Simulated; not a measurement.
Program: an electronic-structure code.

input.yaml

```yaml
crystal:
  lattice:
    - [8.08248, 0.0, 0.0]
    - [0.0, 8.08248, 0.0]
    - [0.0, 0.0, 8.08248]
  atoms:
    - { symbol: C, position: [0.61272824, 0.82541378, 0.92656759] }
    - { symbol: O, position: [0.64860962, 0.96198858, 0.89692997] }
    - { symbol: O, position: [0.57649734, 0.6868758, 0.94297198] }
    - { symbol: C, position: [1.05242602, 0.43881963, 0.63296823] }
    - { symbol: O, position: [0.93960269, 0.49309147, 0.69847533] }
    - { symbol: O, position: [1.15849431, 0.35924311, 0.57813724] }
    - { symbol: C, position: [-0.06547888, 0.21713555, 0.17443812] }
    - { symbol: O, position: [0.03110046, 0.31436413, 0.22570676] }
    - { symbol: O, position: [-0.14424423, 0.10667794, 0.11999874] }
    - { symbol: C, position: [0.76315679, 0.06426551, 0.62375669] }
    - { symbol: O, position: [0.63715187, 0.08823618, 0.55711817] }
    - { symbol: O, position: [0.89365813, 0.05932908, 0.68468514] }
    - { symbol: C, position: [0.55290051, 0.56084258, 0.50321745] }
    - { symbol: O, position: [0.67355754, 0.57120032, 0.41468743] }
    - { symbol: O, position: [0.47391771, 0.54772288, 0.61651082] }
    - { symbol: C, position: [0.19822734, 0.75674112, 0.47686456] }
    - { symbol: O, position: [0.27118974, 0.82452665, 0.58850296] }
    - { symbol: O, position: [0.14454698, 0.68418183, 0.36263826] }
    - { symbol: C, position: [0.42573627, 0.40197473, 0.11375847] }
    - { symbol: O, position: [0.31284153, 0.49444934, 0.15692552] }
    - { symbol: O, position: [0.53964468, 0.3276532, 0.06406205] }
    - { symbol: C, position: [0.04092388, 0.72397262, 0.95536927] }
    - { symbol: O, position: [-0.02343276, 0.84991828, 0.91914623] }
    - { symbol: O, position: [0.12321081, 0.60189303, 0.97004245] }
basis:
  ecutwfc: 420.0
kpoints:
  mp_grid: { grid: [1, 1, 1] }
hamiltonian:
  xc: pbe
  dispersion: d3bj
scf:
  occupations: { method: fermi_dirac, width: 0.05 }
  lower_state_search: "off"
  max_iter: 67
md:
  timestep: 50.0
  n_steps: 25
  ensemble: nvt_nose_hoover
  temperature: 1500.0
  initial_velocities: maxwell_boltzmann
  seed: 832382
  nose_hoover: { tau: 50.0, chain_length: 3 }
```

Run as:

```bash
$ dft run input.yaml --threads 1 --pin off --max-ram 3072MiB --backend cpu --events-out ev --progress --plain --runs-dir out
```

Problem. Is this a sound run?

Solution. The time step is many times too long. The program accepted the input, but its numbers aren't properties of this system. The calculation hadn't finished when its time ran out.

```
md step     0: t =     0.00 fs  T =  1500.0 K  F+E_penalty+E_count = -11077.90573975 eV  E_kin = 4.459470 eV  conserved = -11073.44626978 eV  (10 SCF iters)
[... lines left out ...]
```

Cost: the PBE-D3(BJ) dynamics run behind this (24 atoms in its input) was stopped at its time limit after 4.2 min of wall time on one thread of Intel Xeon Platinum 8259CL (Skylake/Cascade Lake), with a peak memory of 0.57 GiB. The host was shared, and the program was a development build.
